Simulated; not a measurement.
Geometry (Å), basis def2-TZVPD:
```xyz
3

O     -1.26833    -0.54711     0.00825
S     -0.14923     0.49793     0.02004
F      1.39270    -0.39889    -0.04297
```

Output of a run of the program:

```
Functional definition: LC-wPBE
integrals: 0.05 GiB planned
674 factors; their error is unknown
integrals: 0.08 GiB planned
205 factors; integrals over basis functions are off by at most 5.3e-5 eV
mean field: 0.37 GiB planned
mean field evaluation 1: about -15593.3459 eV, gradient 3.9e1 eV
mean field evaluation 2: about -15591.9030 eV, gradient 5.4e1 eV
mean field evaluation 4: about -15596.2229 eV, gradient 1.7e0 eV
mean field evaluation 8: about -15596.2308 eV, gradient 6.7e-2 eV
mean field evaluation 16: about -15596.2258 eV, gradient 1.0e-4 eV
mean field -15596.22579890 eV, -573.1507266081 hartree, gradient 3.4e-5 eV, S^2 0.000000; 0 other end points of the search recorded, 0 dependent functions left out
the calculation of the forces begins
reference -15596.22579891 eV, -573.1507266084 hartree; 17, 17 occupied and 109, 109 virtual orbitals, 674 factors
Total energy: -15596.22579891 eV, -573.1507266084 hartree
Atom 0 at    -1.268333    -0.547106     0.008247 Å, force     0.787143     0.642451     0.005157 eV/Å
Atom 1 at    -0.149229     0.497930     0.020045 Å, force    -0.065334    -0.995069    -0.032374 eV/Å
Atom 2 at     1.392704    -0.398893    -0.042966 Å, force    -0.721809     0.352618     0.027217 eV/Å
Dipole moment:     0.163686     0.244782     0.004844 e Å
```

**Question.** Write an input that produces this run.

**Answer.** This is not unique; one that fits is 
Input:
```yaml
crystal:
  periodic: [false, false, false]
  atoms:
    - {symbol: O, position_ang: [-1.26833340, -0.54710562, 0.00824721]}
    - {symbol: S, position_ang: [-0.14922914, 0.49793037, 0.02004487]}
    - {symbol: F, position_ang: [1.39270370, -0.39889344, -0.04296616]}
basis:
  gaussian:
    orbitals: def2-TZVPD
hamiltonian:
  xc: {name: LC-wPBE}
total_charge: -1
output: {forces: true}
```
